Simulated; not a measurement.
Problem. Isoelectronic series with 16 electrons, all held in the configuration [Ne] 3s2 3p4, which need not be the ground one along the series. Calculated with a radial shooting solver on a logarithmic mesh with Libxc functionals: scalar-relativistic Kohn-Sham, LDA (Slater exchange, Perdew-Wang correlation), spin-unpolarised, spherical densities, point nucleus. Total energies (hartree) and orbital eigenvalues (hartree) (* marks an orbital that is empty in some or all of the ions):

| ion | E (hartree) | 3d* | 3p | 3s | 2p |
|---|---|---|---|---|---|
| U76+ | -20540.9408 | -350.2684 | -376.6673 | -415.2297 | -908.7816 |
| Np77+ | -21069.0519 | -359.3540 | -386.6506 | -427.1482 | -932.0905 |
| Pu78+ | -21606.8370 | -368.5606 | -396.7837 | -439.3152 | -955.7400 |
| Am79+ | -22154.5160 | -377.8886 | -407.0676 | -451.7370 | -979.7322 |
| Cm80+ | -22712.3212 | -387.3382 | -417.5035 | -464.4206 | -1004.070 |
| Bk81+ | -23280.4978 | -396.9096 | -428.0925 | -477.3729 | -1028.754 |
| Cf82+ | -23859.3059 | -406.6032 | -438.8356 | -490.6018 | -1053.789 |
| Es83+ | -24449.0209 | -416.4191 | -449.7339 | -504.1152 | -1079.176 |
| Fm84+ | -25049.9356 | -426.3577 | -460.7886 | -517.9218 | -1104.918 |
| Md85+ | -25662.3611 | -436.4192 | -472.0009 | -532.0307 | -1131.017 |
| No86+ | -26286.6292 | -446.6038 | -483.3719 | -546.4518 | -1157.476 |
| Lr87+ | -26923.0940 | -456.9119 | -494.9029 | -561.1954 | -1184.297 |
| Rf88+ | -27572.1343 | -467.3436 | -506.5950 | -576.2728 | -1211.482 |
| Db89+ | -28234.1560 | -477.8993 | -518.4494 | -591.6960 | -1239.036 |
| Bh91+ | -29598.9217 | -499.3836 | -542.6505 | -623.6321 | -1295.255 |
| Hs92+ | -30302.6424 | -510.3127 | -554.9996 | -640.1741 | -1323.926 |
| Mt93+ | -31021.3061 | -521.3667 | -567.5161 | -657.1198 | -1352.975 |
| Ds94+ | -31755.5084 | -532.5460 | -580.2014 | -674.4871 | -1382.405 |
| Rg95+ | -32505.8981 | -543.8507 | -593.0568 | -692.2950 | -1412.218 |
| Cn96+ | -33273.1840 | -555.2812 | -606.0836 | -710.5646 | -1442.417 |
| Fl98+ | -34861.6308 | -578.5201 | -632.6567 | -748.5832 | -1503.982 |
| Mc99+ | -35684.5928 | -590.3289 | -646.2057 | -768.3855 | -1535.354 |

Estimate the row of Sg90+.

Solution. E (hartree) -28909.5953; 3d* -488.5792; 3p -530.4675; 3s -607.4778; 2p -1266.959.

Timing: 23 timed runs behind this needed 0.08 to 0.09 s of wall time each (median 0.09 s), on one thread (processor not recorded).
